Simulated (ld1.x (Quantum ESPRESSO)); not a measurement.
## Configuration tests for Ag (Z = 47) (PAW)

| Property | Result |
| --- | --- |
| Element | Ag |
| Generator | ld1.x (Quantum ESPRESSO) 7.5 |
| Type | PAW |
| Functional | revPBE |
| Relativity | scalar-relativistic |
| Frozen core | [Ar] 3d10 |
| Valence charge | 19 |
| Reference configuration | 4s2 4p6 4d10 5s0.75 5p0.25 |
| Partial waves | 4s (bound): rcut 1.35, rcutus 1.60 bohr; 5s (bound): rcut 1.35, rcutus 1.60 bohr; 4p (bound): rcut 1.35, rcutus 1.70 bohr; 5p (bound): rcut 1.35, rcutus 1.70 bohr; 4d (bound): rcut 1.65, rcutus 1.90 bohr; 4d channel at 3.45 Ry: rcut 1.65, rcutus 1.90 bohr |
| Local potential | all-electron potential smoothed inside 1.45 bohr (lloc = -2) |
| Core correction | Bessel-smoothed model core inside 1.10 bohr |
| Augmentation charge | BESSEL, radius 1.15 bohr |

Energies are relative to the spin-unpolarised reference configuration 4s2 4p6 4d10 5s0.75 5p0.25; without spin polarisation the order of configurations can differ from experiment.

Its overlap operator is not positive definite in a basis up to 400 Ry (lowest eigenvalue s -0.02), so the file is unfit for use: the generalised eigenproblem breaks down once the basis is large enough, and its test numbers describe a broken file.

```csv
valence configuration,charge,ΔE all-electron (eV),error AE − PS (meV)
4s2 4p6 4d10 5s1 5p0,0,-0.907,+0.2
4s2 4p6 4d10 5s0 5p0,+1,6.711,-2.1
4s2 4p6 4d9 5s0 5p0,+2,28.735,-10
4s2 4p6 4d10 5s0 5p1,0,2.910,-1.1
4s2 4p6 4d8 5s0 5p0,+3,64.847,-13
4s2 4p6 4d9 5s2 5p0,0,3.224,+2.5
4s2 4p6 4d7 5s0 5p0,+4,116.492,+2.1
```

Levels in the configuration 4s2 4p6 4d10 5s0 5p0:

```tsv
level	all-electron (eV)	pseudo (eV)
4s	-103.181	-103.179
4p	-66.733	-66.732
4d	-15.544	-15.548
```

The ghost test of this file was not conclusive.

Run time: the calculation behind this took 2.5 s (wall time) on one thread (processor not recorded).
